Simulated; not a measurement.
A set of 12 reactions (ligand exchange), with CCSD(T)/CBS values in kJ/mol:

```json
{"reaction": "`[NH2][AlH][CH]([SiH3])Cl` + `[OH][Mg][O][SiH3]` → `[SiH3][O][Mg][O][SiH3]` + `[NH2][AlH][CH2]Cl`", "ΔE": "-121.3"}
{"reaction": "`OBO[SiH2][SiH3]` + CH₃SH → `CS[SiH2][SiH3]` + `OBO`", "ΔE": "22.8"}
{"reaction": "`BO[SiH](O)[SiH3]` + `O[SiH3]` → `O[SiH]([SiH3])O[SiH3]` + `BO`", "ΔE": "-22.0"}
{"reaction": "`[F][Mg][F]` + NH₃ → `[NH2][Mg][F]` + H–F", "ΔE": "118.3"}
{"reaction": "`CB[SiH2]C` + `BS` → `BS[SiH2]C` + `BC`", "ΔE": "-76.1"}
{"reaction": "`CC1=CC(C(F)(F)F)=[O+][Ti-]([F])([F])([F])[O]1` + HCl → `CC1=CC(C(F)(F)F)=[O+][Ti-]([F])([F])([Cl])[O]1` + H–F", "ΔE": "16.2"}
{"reaction": "`[SH][Sn]([Cl])([Cl])[Cl]` + CH₃OH → `C[O][Sn]([SH])([Cl])[Cl]` + HCl", "ΔE": "54.6"}
{"reaction": "`[SiH3][SiH]1[CH2][SbH]1` + `C[O][Ga]([OH])[Br]` → `C[O][Ga]([Br])[O][SiH3]` + `[CH2]1[SiH2][SbH]1`", "ΔE": "-81.2"}
{"reaction": "`C[O][Ga]([CH3])[SH]` + H₂S → `C[O][Ga]([SH])[SH]` + CH₄", "ΔE": "-95.9"}
{"reaction": "`FB(Br)Br` + HBr → `BrB(Br)Br` + H–F", "ΔE": "57.1"}
{"reaction": "`[SeH][SiH2][TeH]` + CH₃OH → `CO[SiH2][SeH]` + H₂Te", "ΔE": "-28.6"}
{"reaction": "`C[O][Sn][CH3]` + HCl → `C[O][Sn][Cl]` + CH₄", "ΔE": "-182.8"}
```

Computed with an electronic-structure code on PBE0-D4/def2-TZVP structures; ΔE is electronic, products minus reactants. CCSD(T)/CBS adds triple-zeta CCSD(T) − MP2 to the extrapolated MP2 energy (def2 sets, frozen cores). This one scheme is used for every species. DFT in def2-TZVPP. B3LYP here is the variant with VWN-RPA as its local correlation; programs differ in this. Elements past krypton have def2 core potentials. For Br, Ga, Mg, Sb, Se, Sn, Te, Ti outer-core shells are correlated without core-valence functions, which leaves a few kJ/mol of doubt a bond. Scalar relativity is left out up to krypton. Each species was taken in one conformer, which may not be the lowest. Close contacts that the SMILES don't draw, and that count in the energies: Cl···Al 2.70 Å in `[NH2][AlH][CH2]Cl`.

Question: Give the mean, mean absolute and largest difference (level minus CCSD(T)/CBS, kJ/mol) for: PBE-D4, r2SCAN-D4, PBE0-D4, B3LYP-D4, ωB97X-V, PBE, r2SCAN, B3LYP, HF/def2-TZVPP, MP2/def2-TZVPP, SCS-MP2/def2-TZVPP, MP2/def2-QZVPP, SCS-MP2/def2-QZVPP, CCSD/CBS(def2). (Estimate.)

Answer: Computed: 
```csv
level,mean,mean absolute,largest
PBE-D4,4.8,8.3,25.9
r2SCAN-D4,1.7,5.5,13.5
PBE0-D4,3.4,6.6,16.4
B3LYP-D4,1.3,5.3,14.3
ωB97X-V,3.1,5.0,16.6
PBE,5.7,8.5,24.5
r2SCAN,1.9,5.6,14.4
B3LYP,2.7,7.8,22.7
HF/def2-TZVPP,-0.8,17.2,34.6
MP2/def2-TZVPP,-2.3,3.0,-7.9
SCS-MP2/def2-TZVPP,-1.4,4.2,-12.0
MP2/def2-QZVPP,-2.8,3.6,-10.2
SCS-MP2/def2-QZVPP,-1.9,3.8,-11.5
CCSD/CBS(def2),0.6,2.6,6.1
```

The largest T1 diagnostic in the set is 0.021, for `CC1=CC(C(F)(F)F)=[O+][Ti-]([F])([F])([Cl])[O]1` (customary mark 0.02).

CCSD(T)/CBS is a level of theory with its own doubt, and the functionals carry their triple-zeta basis error, so these figures describe this set and don't rank the functionals.

Wall-clock times of runs on species here (2 to 18 atoms): PBE-D4/def2-TZVPP single point (42 runs), 0.2 to 16 s each on 2 to 11 threads, plus one NVIDIA H100 GPU for 5 of the runs; r2SCAN-D4/def2-TZVPP single point (42 runs), 0.45 to 19 s each on 2 to 11 threads, plus one NVIDIA H100 GPU for 5 of the runs; MP2/def2-QZVPP single point (26 runs), 4.3 to 25 s each on 2 to 11 threads, plus one NVIDIA H100 GPU for 7 of the runs; PBE0-D4/def2-TZVP vibrational analysis (32 runs), 1.2 s to 9.2 min each on 2 to 4 threads, plus one NVIDIA H100 GPU for 4 of the runs. They ran on various AMD EPYC, Arm Neoverse and Intel Xeon processors (where recorded). Some hosts and some GPUs were shared, so the times are rough. The program was a development build.
